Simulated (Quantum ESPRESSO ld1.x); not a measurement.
Input (ld1.x (Quantum ESPRESSO 7.5)):

```
 &input
    zed=4.0,
    iswitch=1,
    rel=1,
    lsd=1,
    dft='PZ',
    config='2s1',
    verbosity='high',
    prefix='ld1',
    max_out_wfc=37,
    file_charge='ld1.rho',
 /
```

Command: `OMP_NUM_THREADS=1 ld1.x < ld1.in > ld1.out`

It prints:

```
     Program LD1 v.7.5 starts

     --------------------------- All-electron run ----------------------------

     scalar relativistic calculation

     atomic number is  4.00
     dft =PZ   lsd =1 sic =0 latt =0  beta=0.20 tr2=1.0E-14
     Exchange-correlation= PZ
                           (   1   1   0   0   0   0   0)
     mesh =1749 r(mesh) =  99.25632 a.u. xmin = -8.00 dx = 0.00800
     1 Ry =  13.60569312 eV, c = 137.03599908

     n l     nl                  e(Ry)          e(Ha)          e(eV)
     2 0     2S 1( 1.00)      -3.580420400      -1.790210200    -48.7141012
     2 0     2S 2( 0.00)      -3.116228754      -1.558114377    -42.3984521

     final scf error:  2.0E-15 reached in  23 iterations

     Etot =      -3.993766 Ry,      -1.996883 Ha,     -54.337953 eV
     Total magnetization:    1.00 Bohr mag.

     Ekin =       3.969433 Ry,       1.984716 Ha,      54.006885 eV
     Encl =      -7.970888 Ry,      -3.985444 Ha,    -108.449456 eV
     Eh   =       0.603353 Ry,       0.301677 Ha,       8.209042 eV
     Exc  =      -0.595664 Ry,      -0.297832 Ha,      -8.104424 eV

     normalization and overlap integrals

     s(2S/2S) =  1.000000  <r> =   1.4952  <r2> =    2.6041  r(max) =   1.3096
     s(2S/2S) =  1.000000  <r> =   1.5860  <r2> =    2.9426  r(max) =   1.3630

     ------------------------ End of All-electron run ------------------------
```

Run on one thread of a shared host, so times are rough (Intel(R) Xeon(R) Processor @ 2.60GHz): 0.31 s of CPU time, 0.69 s wall, 23 iterations on 1749 mesh points.
